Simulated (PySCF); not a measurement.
Predicted microwave data (PBE0-D3(BJ)/def2-SVP geometry optimisation, gas phase (PySCF)) for one isomer of C4H3BrS:

* Rotational constants: A = 15795, B = 426.8, C = 415.6 MHz
* Dipole components: |μa| = 0.89 D, |μb| = 0.85 D, |μc| = 0.00 D
* Inertial defect: 0.00 u·Å²
* κ: -1.00

Problem. Which candidate fits, each taken in the one conformer that was computed?
A. 3-bromothiophene (`Brc1ccsc1`)
B. `[S:1]=[C:2]=[CH:3]/[CH:4]=[CH:5]/[Br:6]` with C2–C3–C4–C5 180°
C. `s1c(ccc1)Br` (2-bromothiophene)

Solution. B. It is S=C=C/C=C/Br, a near-prolate asymmetric top, point group Cs. The candidates at the same level (rigid rotor, commonest isotopes):

```csv
SMILES,A (MHz),B (MHz),C (MHz),μa (D),μb (D),μc (D),Δ (u·Å²),point group,rotor
Brc1ccsc1,7102,932.9,824.6,1.14,0.37,0.00,0.00,Cs,near-prolate asymmetric top
Brc1cccs1,5393,1140,940.8,1.29,0.57,0.00,0.00,Cs,near-prolate asymmetric top
S=C=C/C=C/Br,15795,426.8,415.6,0.89,0.85,0.00,0.00,Cs,near-prolate asymmetric top
```

`Brc1ccsc1` has B 119 % too high; `Brc1cccs1` has B 167 % too high. In the right answer the mirror of this Cs structure is the ab plane, so μc vanishes by symmetry. No structure here is proved a minimum.

Timing: 3 timed runs behind this (PBE0-D3(BJ)/def2-SVP geometry optimisation; inputs of 9 atoms) needed 42 to 57 s of wall time each, on one thread of Arm Neoverse V1 or Intel Xeon Platinum 8488C. The hosts were shared with other jobs, which can slow a run.
